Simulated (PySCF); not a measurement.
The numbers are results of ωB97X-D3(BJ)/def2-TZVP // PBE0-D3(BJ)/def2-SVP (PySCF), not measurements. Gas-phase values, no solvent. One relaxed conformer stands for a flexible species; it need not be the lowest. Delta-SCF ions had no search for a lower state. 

Reference species (SMILES): `C#Cc1c(B)c2c(cc1)ccs2` (neutral, multiplicity 1).

```json
{
  "vertical electron affinity (Delta-SCF)": "0.85 eV",
  "LUMO": "-0.48 eV",
  "HOMO": "-8.54 eV"
}
```

Changed species: `Bc1cc2ccsc2cc1C#C`.

Problem. Predict the effect on the vertical electron affinity (Delta-SCF), LUMO and HOMO.

Solution. the vertical electron affinity (Delta-SCF) falls by 0.28 eV, to 0.57 eV; the LUMO goes up by 0.28 eV, to -0.20 eV; the HOMO stays essentially unchanged.
